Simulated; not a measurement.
The input (input.yaml):

```yaml
crystal:
  periodic: [false, false, false]
  atoms:
    - { symbol: Sn, position_ang: [0.0, 0.0, 0.0] }
    - { symbol: O, position_ang: [0.0, 0.0, 2.31] }
    - { symbol: H, position_ang: [-0.9095, -0.2814, 2.6471] }
    - { symbol: O, position_ang: [1.8483, 0.0, -0.6527] }
    - { symbol: H, position_ang: [2.1646, -0.9521, -0.7693] }
    - { symbol: H, position_ang: [-0.8195, 1.4198, -0.5794] }
    - { symbol: O, position_ang: [-0.9232, -1.5994, -0.6527] }
    - { symbol: H, position_ang: [-1.3778, -2.065, 0.1197] }
    - { symbol: F, position_ang: [1.1381, 1.7163, 0.6842] }
    - { symbol: H, position_ang: [0.7433, 1.1209, 1.8212] }
basis:
  gaussian: { orbitals: def2-SVP }
hamiltonian:
  xc: blyp
  dispersion: d4
relax:
  f_tol: 0.15
  max_steps: 25
  restrain:
    - { distance: [0, 8], at: 3.07, k: 30.0 }
    - { distance: [9, 1], at: 2.21, k: 30.0 }
    - { distance: [0, 1], at: 1.96, k: 30.0 }
    - { distance: [9, 8], at: 0.92, k: 30.0 }
```

Launched with:

```bash
$ dft run input.yaml --threads 2 --pin off --max-ram 3072MiB --backend cpu --events-out ev --progress --plain --runs-dir out
```

Hardware: 2 threads of AMD EPYC 9B45 (Zen 5), with other jobs on the host.

Problem. Roughly how long does this run take, and how much memory?

Solution. 9.2 s, with a peak of 0.17 GiB, for 10 ionic steps.
